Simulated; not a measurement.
The same group exchange along the group O, S, Se.

Calculated with an electronic-structure code (gas phase, PBE0-D4/def2-TZVP geometries, no zero-point term in ΔE). CCSD(T)/CBS is the MP2 limit (def2-TZVPP, def2-QZVPP) plus CCSD(T) − MP2 in def2-TZVPP, frozen cores. This one scheme is used for every species. For Se outer-core shells are correlated without core-valence functions, which leaves a few kJ/mol of doubt a bond. Scalar relativity is left out up to krypton. Each species was taken in one conformer, which may not be the lowest. Close contacts that the SMILES don't draw, and that count in the energies: Se···B 2.35 Å in `CBC[SeH]`; S···B 2.15 Å in `CBCS`.

(1) Order these by ΔE at CCSD(T)/CBS, lowest first. (An estimate is asked.)
A. `CBCO` + `BC` → `BCCBC` + H₂O
B. `CBC[SeH]` + `BC` → `BCCBC` + H₂Se
C. `CBCS` + `BC` → `BCCBC` + H₂S

Largest T1 diagnostic: 0.011, for `CBCS`.

Answers

(1) A (-0.51 eV), C (+0.21 eV), B (+0.37 eV).

Wall-clock times of runs on species here: PBE0-D4/def2-TZVP vibrational analysis (8 runs), 0.8 s to 3.7 min each. They ran on 2 to 4 threads of various AMD EPYC and Arm Neoverse processors (where recorded). Some shared hosts; development build.
